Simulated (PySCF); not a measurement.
Al2(mu-Br)2(OH)4 (Al2Br2H4O4), SMILES [OH][Al]([OH])[Br].[Br][Al]([OH])[OH] (of the two monomers; the molecule is their bridged dimer), neutral, multiplicity 1.

The structure is a stationary point at PBE0-D3(BJ)/def2-SVP. The isomer is the one that the SMILES or the coordinates give; other isomers of the formula were not compared. Other conformers were not sampled.

All values below come from PySCF with B3LYP/def2-SVP.

Gas-phase values at a fixed geometry.

Computed frontier levels, gap, dipole moment and polarisability:
```
Item                                                                                                           Result
---------------------------------------------------------------------------------------------  ----------------------
highest occupied level                                                                                       -8.14 eV
lowest empty level                                                                                           -0.39 eV
orbital gap                                                                                                   7.75 eV
dipole moment                                                                                                  2.54 D
quadrupole, principal values (traceless, Buckingham form, about the centre of nuclear charge)   -5.72, 0.69, 5.03 D·Å
mean static polarisability                                                                      78.7 bohr³ (11.66 Å³)
polarisability, principal values                                                               70.2, 76.4, 89.4 bohr³
```
